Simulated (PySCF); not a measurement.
C2H2Cl, charge -1, singlet, at a GFN2-xTB geometry (in this run its highest filled SCF level lies above zero, so its values depend strongly on the basis, on diffuse functions most of all); PySCF with B3LYP/def2-SV(P).

A correct input:

The PySCF input:
```python
from pyscf import gto, scf, dft

mol = gto.Mole()
mol.atom = '''
    C    -0.11782134    0.97244023    0.00402460
    C     1.20949826    1.06784053    0.01132795
    Cl   -0.59700984   -0.85895942   -0.00717248
    H     1.97685805    0.28124257    0.01154024
    H     1.62224777    2.07938296    0.01827654
'''
mol.basis = 'def2-sv(p)'
mol.charge = -1
mol.verbose = 4
mol.build()

mf = dft.RKS(mol)
mf.xc = 'b3lyp'
mf.kernel()
```

It converges to -537.35337 Eh.

Edit:
```diff
-    Cl   -0.59700984   -0.85895942   -0.00717248
+CI   -0.59700984   -0.85895942   -0.00717248
```

Q: Predict the outcome of the edited job.

A: The element symbol of atom 3 was typed as CI. The program stops before any SCF cycle: `RuntimeError: Unsupported atom symbol CI`.

Edit:
```diff
+Cl   -0.59700984   -0.85895942   -0.00717248
```

Q: Predict the outcome of the edited job.

A: The line of atom 3 was pasted twice. The program stops before any SCF cycle: `RuntimeError: Electron number 49 and spin 0 are not consistent`.

Edit:
```diff
 mol.charge = -1
+mol.spin = 2
 mol.build()
-mf = dft.RKS(mol)
+mf = dft.UKS(mol)
 mf.xc = 'b3lyp'
```

Q: What does the program do after this edit?

A: The spin was typed as 2, another state of the same parity. The run ends without an error, but with the wrong result: -537.21171 Eh against -537.35337 Eh for the correct input (88.9 kcal/mol). Signs: electrons (alpha, beta) 17, 15 in place of 16, 16; <S^2> 2.00 in place of 0.00.

Edit:
```diff
 '''
-mol.basis = 'def2-sv(p)'
+mol.basis = 'def2-sv(pp)'
 mol.charge = -1
```

Q: What happens when this is run?

A: The basis name is misspelt as def2-sv(pp). The program stops before any SCF cycle: `pyscf.lib.exceptions.BasisNotFoundError: def2-sv(pp)`.
